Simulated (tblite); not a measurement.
C2H6F2O2Si2.
Z-matrix (Å and degrees, GFN2-xTB geometry), rows numbered from 1:
```
C 
C   1  1.3233
O   2  1.3409  1  126.43
Si  3  1.6361  2  132.32  1    -7.08
O   2  1.3501  1  121.48  3   179.76
Si  5  1.6142  2  126.32  1   177.91
F   6  1.5936  5  111.07  2   -68.41
F   6  1.5868  5  101.14  2  -178.85
H   1  1.0718  2  121.02  3     0.41
H   1  1.0718  2  120.13  3  -179.81
H   4  1.4637  3  109.55  2    63.27
H   4  1.4530  3   98.79  2  -177.74
H   4  1.4616  3  110.16  2   -57.63
H   6  1.4354  5  117.85  2    59.01
```

All values are computed: GFN2-xTB (tblite) harmonic vibrations without scaling, gas phase. The method is semi-empirical: single wavenumbers can be off by several per cent or more. Modes of hydrogen on silicon can be 10 to 20 % off. One conformer, not necessarily the lowest.

Harmonic wavenumbers (cm⁻¹): 29.4, 56.1, 64.5, 94.5, 137.0, 165.2, 200.3, 222.4, 295.2, 390.1, 492.4, 582.9, 614.5, 617.4, 643.3, 682.3, 695.5, 725.3, 745.7, 793.9, 804.9, 810.1, 823.5, 872.5, 915.0, 1008.6, 1098.9, 1238.3, 1367.5, 1728.1, 2253.0, 2281.2, 2357.7, 2509.5, 3151.6, 3195.2.

A = 2748, B = 807.3, C = 668.9 MHz; mass 155.987 u (most abundant isotopes); point group C1, symmetry number 1.

Zero-point energy?

½Σν̃ = 17332 cm⁻¹ = 49.55 kcal/mol.

What is S at 200 K and 1 bar for an ideal gas of classical rigid rotors and harmonic oscillators?

Translation 39.09, rotation 28.57, vibration 24.37: S = 92.0 cal/(mol K).

And Cp and H(200 K) − H(0)?

Cp = 30.28 cal/(mol K), of which vibrations give 22.33 (their classical limit is 36 R = 71.5); H(200 K) − H(0) = 4.04 kcal/mol without the zero-point energy, 2.45 from vibrations.

Blend soft modes into free rotors: weight 1/[1 + (100 cm⁻¹/ν̃)⁴] for the oscillator and the rest for a rotor with moment μB/(μ + B), μ = h/(8π²ν), B = 10⁻⁴⁴ kg m². What vibrational entropy results?

21.66 cal/(mol K) in place of 24.37, which changes −T·S at 200 K by +0.54 kcal/mol.

What must be added to the electronic energy to get the Gibbs energy at 200 K and 1 bar?

ZPE + [H(200 K) − H(0)] − T·S = 49.55 + 4.04 − 18.40 = 35.19 kcal/mol.

How do the functions run with temperature in this model?

| T (K) | S (cal/(mol K)) | Cp (cal/(mol K)) | H − H(0) (kcal/mol) | G − H(0) (kcal/mol) | ln q(vib) |
| --- | --- | --- | --- | --- | --- |
| 50 | 62.2 | 15.4 | 0.57 | -2.54 | 1.05 |
| 100 | 74.7 | 21.0 | 1.49 | -5.98 | 2.82 |
| 298.15 | 105.9 | 39.5 | 7.48 | -24.09 | 9.02 |
| 373.15 | 115.4 | 45.3 | 10.67 | -32.39 | 11.14 |
| 500 | 129.7 | 52.5 | 16.89 | -47.96 | 14.56 |
| 750 | 152.8 | 61.3 | 31.22 | -83.40 | 20.62 |
| 1000 | 171.2 | 66.6 | 47.26 | -123.98 | 25.91 |

q(vib) and H(0) count from the zero-point level.

Which modes carry the vibrational entropy at 200 K?

29.4 cm⁻¹: 5.08; 56.1 cm⁻¹: 3.80; 64.5 cm⁻¹: 3.53; 94.5 cm⁻¹: 2.79; 137.0 cm⁻¹: 2.09; 165.2 cm⁻¹: 1.76 cal/(mol K); the other 30 give 5.31 together.

Hindered rotation and anharmonicity are outside this model. Other conformers, if any are populated, would add a mixing term that is left out. The structure is chiral; the term R ln 2 for an equal mix with its mirror image is left out.

The GFN2-xTB harmonic vibrations run behind this (14 atoms in its input) took 0.84 s of wall time on one thread of Arm Neoverse N1. The host was shared, so the time is rough.
